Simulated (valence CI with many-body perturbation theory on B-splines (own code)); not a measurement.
Which ion has this spectrum?

A relativistic CI+MBPT calculation for an atom or ion with 32 electrons gives these levels (Ry):

| J | Parity | E | g |
| --- | --- | --- | --- |
| 0 | even | 0.000 |  |
| 1 | even | 18.684 | 1.49 |
| 2 | even | 19.089 | 1.17 |
| 2 | odd | 28.802 | 1.52 |
| 1 | odd | 30.191 | 1.10 |
| 2 | odd | 33.891 | 0.76 |
| 1 | odd | 35.717 | 0.84 |
| 2 | even | 38.088 | 1.32 |
| 2 | odd | 38.766 | 1.29 |
| 3 | odd | 38.857 | 1.11 |
| 0 | even | 38.967 |  |
| 1 | even | 44.126 | 0.45 |
| 2 | even | 44.501 | 1.13 |
| 2 | odd | 47.087 | 1.55 |

The energies are calculated, and their last digits are not significant.

Q: Which is it?
A. Rn54+
B. Ra56+
C. Ac57+
D. U60+

A: C. Ac57+, ground level (4s^2 4p1/2^2) J=0.

Run time: the calculation behind this took 3.9 min on one thread of Arm Neoverse V1. The host was shared with other jobs.
